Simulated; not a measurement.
Values are calculated unless marked as measured or tabulated.
Neutral curium, 96 electrons, occupied as [Rn] 5f7 7s2 7d1 (not the ground configuration).

Level of theory: scalar-relativistic Kohn-Sham, BLYP, spin-polarised, spherical densities, finite nucleus; open shells are filled with parallel spins first (spin-orbit coupling, left out, can overturn this in heavy ions); Fermi nuclear charge, rms radius 5.8153 fm (a radial shooting solver on a logarithmic mesh with Libxc functionals).

Energy parts (hartree):
part                       energy
total                 -31200.6756
kinetic                37335.7222
electron-nucleus      -79539.9054
Hartree                11514.5578
exchange-correlation    -511.0502

Orbitals (lengths in bohr, moments of r in powers of bohr; r(90%) holds 90 % of the orbital's charge):
orbital  occ.  eigenvalue (hartree)  r(90%)
1s down     1             -4730.259  0.0238
1s up       1             -4730.259  0.0238
2s up       1             -899.4841  0.0841
2s down     1             -899.4832  0.0841
2p up       3             -736.1852  0.0830
2p down     3             -736.1843  0.0830
3s up       1             -230.4564   0.204
3s down     1             -230.4259   0.204
3p up       3             -185.5675   0.215
3p down     3             -185.5355   0.215
3d up       5             -149.0253   0.203
3d down     5             -149.0001   0.203
4s up       1             -60.38666   0.427
4s down     1             -60.36682   0.427
4p up       3             -45.74087   0.467
4p down     3             -45.72434   0.467
4d up       5             -31.84819   0.495
4d down     5             -31.82985   0.495
4f up       7             -17.45059   0.505
4f down     7             -17.42132   0.504
5s up       1             -13.92517   0.865
5s down     1             -13.82865   0.863
5p up       3              -9.30787   0.985
5p down     3              -9.18319   0.982
5d up       5              -4.67247    1.17
5d down     5              -4.52432    1.17
6s up       1              -2.28275    1.90
6s down     1              -2.14831    1.92
6p up       3              -1.16499    2.39
6p down     3              -1.06838    2.46
5f up       7              -0.47728    1.92
5f down     0              -0.33483    2.05
7s up       1              -0.29041    5.00
7s down     1              -0.27482    5.15
7d up       1              -0.02363    16.2

The highest occupied level is 7d up at -0.643 eV. The configuration is held as typed, so some empty levels lie below it. The spin density at the nucleus is -1.09 e/bohr^3 (1s 0.08, 2s -3.16, 3s -23.36, 4s 22.40, 5s -88.94, 6s 71.76, 7s 20.12).

Timing: the run behind this took 0.46 s of wall time on one thread (processor not recorded).
